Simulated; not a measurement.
Reactions of ClFH₂O₂Si (`O[Si](O)(F)Cl`).

Program: an electronic-structure code. Geometries: PBE0-D4/def2-TZVP. ΔE: electronic, gas phase. CBS: MP2 limit from def2 TZ/QZ plus the TZ coupled-cluster correction, frozen cores. Small cases extrapolate CCSD(T) itself. Double bonds are as drawn, so ΔE can hold a change between cis and trans. Functionals use def2-TZVPP. For Ge outer-core shells are correlated without core-valence functions, which leaves a few kJ/mol of doubt a bond. Scalar relativity is left out up to krypton. One conformer a species, not always the lowest.

```
                                                                   reaction  CCSD(T)/CBS(def2) (eV)
    `O[Si](O)(F)Cl` + `C=N/C=N/[SiH3]` → `C=N[Si](O)(F)Cl` + `O/C=N/[SiH3]`                    0.50
                            `O[Si](O)(F)Cl` → `F[Si]Cl` + hydrogen peroxide                    7.53
                        `O[Si](O)(F)Cl` + ethylene → `C=C[Si](O)(O)F` + HCl                    0.94
                `O[Si](O)(F)Cl` + `[SiH3]Cl` → `O[Si](O)(Cl)[SiH2]Cl` + H–F                    1.62
                               `O[Si](O)(F)Cl` + NH₃ → `N[Si](O)(O)F` + HCl                       ?
          `O[Si](O)(F)Cl` + `C=NBC[SiH3]` → `C=N[Si](O)(F)Cl` + `OBC[SiH3]`                       ?
`O[Si](O)(F)Cl` + `N[SiH2]N[SiH2]Cl` → `O[Si](O)(Cl)N[SiH2]Cl` + `N[SiH2]F`                   -0.12
                               `O[Si](O)(F)Cl` + H–F → `O[Si](O)(F)F` + HCl                   -0.55
    `O[Si](O)(F)Cl` + `S[CH2][GeH2][Cl]` → `O[Si](O)(Cl)[GeH2][Cl]` + `FCS`                    2.30
              `O[Si](O)(F)Cl` + `CC[SiH2]F` → `O[Si](O)(F)[SiH2]F` + `CCCl`                       ?
```

(1) Fill in the missing values. (Estimate.)

Largest T1 diagnostic: 0.015, for `C=N/C=N/[SiH3]`.

Extrapolated directly: `O[Si](O)(F)Cl` → `F[Si]Cl` + hydrogen peroxide.

Results:

(1) The calculation gave: `O[Si](O)(F)Cl` + NH₃ → `N[Si](O)(O)F` + HCl: +0.28 eV; `O[Si](O)(F)Cl` + `C=NBC[SiH3]` → `C=N[Si](O)(F)Cl` + `OBC[SiH3]`: +0.26 eV; `O[Si](O)(F)Cl` + `CC[SiH2]F` → `O[Si](O)(F)[SiH2]F` + `CCCl`: +1.83 eV.

Wall times of runs on species here (2 to 13 atoms): PBE0-D4/def2-TZVPP single point (26 runs), 0.15 to 6 s each on 2 to 4 threads, plus one NVIDIA H100 GPU for 3 of the runs; PBE0-D4/def2-TZVP vibrational analysis (20 runs), 1.2 s to 4.1 min each on 2 to 4 threads, plus one NVIDIA H100 GPU for one of the runs. They ran on various AMD EPYC, Arm Neoverse and Intel Xeon processors (where recorded). Some hosts and some GPUs were shared, and the program was a development build.
